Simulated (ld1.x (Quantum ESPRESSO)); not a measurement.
# plutonium: ultrasoft pseudisation with BP86, scalar-relativistic reference atom.

ld1.x (Quantum ESPRESSO) 7.5 input, shortened:

```
&input
   title='Pu', zed=94., rel=1, dft='BP', iswitch=3,
   config='[Rn] 5f6 6d0 7s2 7p0'
 /
 &inputp
   pseudotype=3, tm=.true., lloc=-1, rcloc=1.60,
   nlcc=.true.,
   which_augfun='PSQ', rmatch_augfun=1.20
 /
8
6S  1  0   2.00   0.00  2.15  2.45  0.0
7S  2  0   2.00   0.00  2.15  2.45  0.0
6P  2  1   6.00   0.00  2.95  3.65  0.0
7P  3  1   0.00   0.00  2.95  3.65  0.0
6D  3  2   0.00   0.00  2.70  3.30  0.0
6D  3  2   0.00   0.35  2.70  3.30  0.0
5F  4  3   6.00   0.00  1.35  1.75  0.0
5F  4  3   0.00   1.90  1.35  1.75  0.0
 &test
   configts(1)='5f6 6s2 6p6 6d0 7s2 7p0'
 /
```

All-electron outer shells of the reference configuration (BP86, scalar-relativistic, ld1.x):

```
shell  level (eV)  outermost node (bohr)  outermost maximum (bohr)
   5p     -223.15                   0.39                      0.67
   5d     -106.09                   0.41                      0.76
   6s      -49.14                   0.75                      1.29
   6p      -22.49                   0.85                      1.56
   7s       -4.01                   1.69                      3.47
   5f       -2.08                   0.42                      0.99
   6d       -1.46                   1.03                      2.48
   7p       -1.04                   2.18                      5.11
```

(1) Does this generation succeed?

Answers

(1) No. ld1.x (Quantum ESPRESSO) 7.5 stopped with "chargeps: negative rho": the spherical valence density built from the smooth waves and the augmentation charge turned negative at some radius.

Cost: the run behind this lasted 0.33 s of wall time on one thread (processor not recorded).
